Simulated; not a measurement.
Program: an electronic-structure code. Geometries: PBE0-D4/def2-TZVP. ΔE: electronic, gas phase. CCSD(T)/CBS adds triple-zeta CCSD(T) − MP2 to the extrapolated MP2 energy (def2 sets, frozen cores). This one scheme is used for every species. DFT in def2-TZVPP. For Ge outer-core shells are correlated without core-valence functions, which leaves a few kJ/mol of doubt a bond. Scalar relativity is left out up to krypton. One conformer a species, not always the lowest.

`FB[CH2][GeH3]` + CH₃OH → `C[O][GeH3]` + `CBF`  (ligand exchange at a Ge–C bond)

`FB[CH2][GeH3]`:

Z-matrix (Å, degrees):
```
C
B 1 1.539
Ge 1 1.979 2 108.7
H 1 1.092 2 112.6 3 115.9
H 1 1.092 2 113.6 3 -117.9
F 2 1.330 1 119.9 3 92.8
H 2 1.201 1 123.7 3 -84.4
H 3 1.536 1 110.0 2 -61.7
H 3 1.537 1 110.2 2 58.8
H 3 1.537 1 108.5 2 178.4
```

CH₃OH:

Cartesian coordinates in Å:
```
C -0.240 0.259 0.050
O 1.021 -0.304 -0.230
H -0.124 1.342 0.003
H -0.601 -0.002 1.053
H -1.001 -0.035 -0.684
H 0.944 -1.259 -0.192
```

`C[O][GeH3]`:

```xyz
9

C    -0.611    1.158   -0.414
O    -0.596    0.208    0.622
Ge    0.549   -1.147    0.491
H    -1.365    1.911   -0.174
H    -0.874    0.711   -1.383
H     0.356    1.667   -0.524
H     0.240   -1.940   -0.795
H     0.318   -1.983    1.752
H     1.983   -0.585    0.423
```

`CBF`:

```xyz
7

C     0.447    0.322    0.412
B    -0.556   -0.406   -0.524
F    -1.752   -0.769   -0.080
H     0.071    0.486    1.423
H     0.724    1.288   -0.026
H     1.382   -0.246    0.466
H    -0.316   -0.676   -1.671
```

| species | PBE energy (Eh) |
| --- | --- |
| `FB[CH2][GeH3]` | -2243.00884 |
| CH₃OH | -115.63194 |
| `C[O][GeH3]` | -2193.52168 |
| `CBF` | -165.12745 |

(1) Work out ΔE.

Largest T1 diagnostic among the species: 0.012.

Results:

(1) ΔE = (-2193.52168) + (-165.12745) − (-2243.00884) − (-115.63194) = -0.00835 Eh = -21.9 kJ/mol. CCSD(T)/CBS gives -21.4 kJ/mol.

In def2-TZVPP, CCSD(T) changes the Hartree–Fock value by +15.1 kJ/mol (the triples alone add +0.9 kJ/mol) and MP2 changes it by +15.3 kJ/mol. Leaving LDA and LC-ωPBE aside and taking each functional with its dispersion term where it has one, the values, not all of them listed here, spread over 13.8 kJ/mol, from B97M-V to HSE06-D4.

Wall times of runs on species here (6 to 10 atoms): PBE0-D4/def2-TZVPP single point (4 runs), 1.2 to 3.7 s each on 2 to 4 threads; HSE06-D4/def2-TZVPP single point, 2 s on 2 threads; LC-wPBE/def2-TZVPP single point (2 runs), 1.9 to 3.4 s each on 2 to 4 threads; PBE0-D4/def2-TZVP relaxation (4 runs), 6 to 51 s each on 2 to 4 threads; CCSD(T)/def2-TZVPP single point (4 runs), 6.5 s to 1.8 min each on 2 to 4 threads; PBE0-D4/def2-TZVP vibrational analysis (4 runs), 29 s to 2.4 min each on 2 to 4 threads. They ran on AMD EPYC 7R13 or virtual AMD Turin (where recorded). Some hosts were shared, so the times are rough. The program was a development build.
